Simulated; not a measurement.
Isolated molecules relaxed with PBE0-D4/def2-TZVP; ΔE leaves out vibrations. CCSD(T)/CBS adds triple-zeta CCSD(T) − MP2 to the extrapolated MP2 energy (def2 sets, frozen cores). This one scheme is used for every species. DFT in def2-TZVPP. B3LYP here is the variant with VWN-RPA as its local correlation; programs differ in this. def2 core potentials past Kr. For In outer-core shells are correlated without core-valence functions, which leaves a few kJ/mol of doubt a bond. One conformer a species, not always the lowest.

Consider the ligand exchange at the In–O bond: `CC[O][InH][CH3]` + H₂S → `[CH3][InH][SH]` + ethanol.

`CC[O][InH][CH3]`:

Cartesian coordinates in Å:
```
C -1.335 -1.045 0.965
C -1.482 -0.201 -0.287
O -0.613 -0.604 -1.305
In 1.310 -0.060 -1.373
C 1.871 1.312 0.173
H -1.476 -2.102 0.727
H -2.068 -0.758 1.725
H -0.337 -0.925 1.399
H -2.511 -0.291 -0.662
H -1.347 0.861 -0.020
H 2.081 -0.819 -2.694
H 0.983 1.805 0.570
H 2.566 2.063 -0.202
H 2.358 0.766 0.984
```

H₂S:

Z-matrix (Å, degrees):
```
S
H 1 1.341
H 1 1.341 2 92.3
```

`[CH3][InH][SH]`:

Cartesian coordinates in Å:
```
C 0.644 0.665 -0.882
In -0.985 0.054 0.369
S -0.567 -1.783 1.853
H 1.059 1.602 -0.506
H 1.427 -0.092 -0.883
H 0.298 0.830 -1.903
H -2.578 0.679 0.501
H 0.703 -1.955 1.451
```

`CCO`:

Z-matrix (Å, degrees):
```
C
C 1 1.513
H 1 1.092 2 110.6
H 1 1.093 2 110.8 3 120.4
H 1 1.095 2 111.1 3 -120.1
O 2 1.413 1 112.9 3 56.8
H 2 1.099 1 110.2 3 -178.8
H 2 1.093 1 110.3 3 -60.9
H 6 0.961 2 108.2 1 58.8
```

```csv
level,ΔE (kJ/mol),difference from CCSD(T)/CBS
PBE-D4,-63.0,-3.8
B97M-V,-60.4,-1.2
r2SCANh-D4,-66.6,-7.4
ωB97X-V,-61.4,-2.2
PBE-QIDH,-71.5,-12.3
revPBE,-68.9,-9.7
r2SCAN,-64.9,-5.7
B3LYP,-66.1,-6.9
r2SCANh,-68.1,-8.9
BHLYP,-71.3,-12.1
HF/def2-SVP,-75.9,-16.7
MP2/def2-SVP,-54.9,4.3
HF/def2-TZVPP,-77.3,-18.1
HF/def2-QZVPP,-75.8,-16.6
MP2/def2-QZVPP,-61.3,-2.1
CCSD/CBS(def2),-61.8,-2.6
CCSD(T)/CBS,-59.2,0
```

Largest T1 diagnostic among the species: 0.015.

In def2-TZVPP, CCSD(T) changes the Hartree–Fock value by +17.6 kJ/mol (the triples alone add +2.6 kJ/mol) and MP2 changes it by +15.2 kJ/mol. At CCSD(T), def2-SVP lies +5.0 kJ/mol from the extrapolated value and def2-TZVPP −0.5 kJ/mol. Leaving LDA and LC-ωPBE aside and taking each functional with its dispersion term where it has one, the values, not all of them listed here, spread over 19.2 kJ/mol, from HSE06-D4 to BLYP-D4.

CCSD(T)/CBS has its own doubt, a few kJ/mol and more with outer-core shells, so smaller differences from it don't rank the levels.

Wall-clock times of runs on species here (3 to 14 atoms): BLYP-D4/def2-TZVPP single point (4 runs), 0.2 to 2.3 s each on 2 threads, plus one NVIDIA H100 GPU for one of the runs; PBE-D4/def2-TZVPP single point (4 runs), 0.2 to 2.4 s each on 2 threads, plus one NVIDIA H100 GPU for one of the runs; CCSD(T)/def2-QZVPP single point, 8 s on 2 threads; PBE0-D4/def2-TZVP vibrational analysis (4 runs), 2.9 to 99 s each on 2 threads, plus one NVIDIA H100 GPU for one of the runs. The processor was AMD EPYC 7R13 (where recorded). Some hosts and some GPUs were shared with other jobs. The program was a development build.
